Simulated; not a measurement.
Geometry optimisation, RKS B3LYP/6-31G*.

The input (input.yaml):

```yaml
crystal:
  periodic: [false, false, false]
  atoms:
    - { symbol: Si, position_ang: [0.0, 0.0, 0.0] }
    - { symbol: H, position_ang: [0.0, 0.0, 1.46] }
    - { symbol: O, position_ang: [1.5842, 0.0, -0.5594] }
    - { symbol: Si, position_ang: [2.4906, -1.3762, -0.8866] }
    - { symbol: H, position_ang: [1.6598, -2.3521, -1.5857] }
    - { symbol: H, position_ang: [3.6318, -1.0202, -1.7249] }
    - { symbol: H, position_ang: [2.9691, -1.9538, 0.366] }
    - { symbol: O, position_ang: [-0.7913, 1.3709, -0.5594] }
    - { symbol: Si, position_ang: [-2.4002, 1.4263, -1.0396] }
    - { symbol: H, position_ang: [-3.2124, 0.6421, -0.1138] }
    - { symbol: H, position_ang: [-2.862, 2.8114, -1.0378] }
    - { symbol: H, position_ang: [-2.5267, 0.8736, -2.385] }
    - { symbol: O, position_ang: [-0.7913, -1.3709, -0.5594] }
    - { symbol: H, position_ang: [-1.2459, -1.8365, 0.2129] }
basis:
  gaussian: { orbitals: "6-31G*" }
hamiltonian:
  xc: b3lyp
relax:
  f_tol: 0.02
  max_steps: 40
```

Launched with:

```bash
$ dft run input.yaml --threads 2 --pin off --max-ram 3072MiB --backend cpu --events-out ev --progress --plain --runs-dir out
```

Task: Where does it end, and by what steps?

Result: The run ended unconverged. The force dipped under the threshold on the way, but the program's further checks kept it going. After 39 steps the energy has fallen by 0.356 eV; O13 moved furthest, 1.62 Å.

| step | energy less start (eV) | largest force component (eV/Å) | accepted |
| --- | --- | --- | --- |
| 0 | 0.0000 | 1.702 | yes |
| 2 | -0.2109 | 0.359 | yes |
| 4 | -0.2870 | 0.217 | yes |
| 6 | -0.3146 | 0.059 | yes |
| 8 | -0.3175 | 0.123 | yes |
| 10 | -0.3210 | 0.034 | yes |
| 12 | -0.3256 | 0.109 | yes |
| 14 | -0.3300 | 0.145 | yes |
| 16 | -0.3353 | 0.126 | yes |
| 18 | -0.3372 | 0.079 | yes |
| 20 | -0.3415 | 0.055 | yes |
| 22 | -0.3427 | 0.019 | yes |
| 24 | -0.3435 | 0.036 | yes |
| 26 | -0.3443 | 0.079 | yes |
| 28 | -0.3472 | 0.096 | yes |
| 30 | -0.3495 | 0.050 | yes |
| 32 | -0.3510 | 0.055 | yes |
| 34 | -0.3477 | 0.742 | no |
| 36 | -0.3438 | 0.997 | no |
| 38 | -0.3559 | 0.035 | yes |
| 39 | -0.3555 | 0.329 | no |

```xyz
14
Properties=species:S:1:pos:R:3
Si -0.196 -0.281 0.628
H 0.094 0.472 1.861
O 1.101 -0.164 -0.367
Si 2.173 -1.079 -1.245
H 1.464 -1.923 -2.243
H 3.079 -0.144 -1.958
H 2.977 -1.956 -0.355
O -1.539 0.353 -0.077
Si -2.065 1.284 -1.345
H -3.540 1.410 -1.232
H -1.450 2.637 -1.302
H -1.729 0.648 -2.646
O -0.469 -1.880 0.950
H -1.395 -2.162 0.919
```

The run took 3 min on 2 threads of Arm Neoverse V1, with other jobs on the host, peak memory 0.3 GiB.
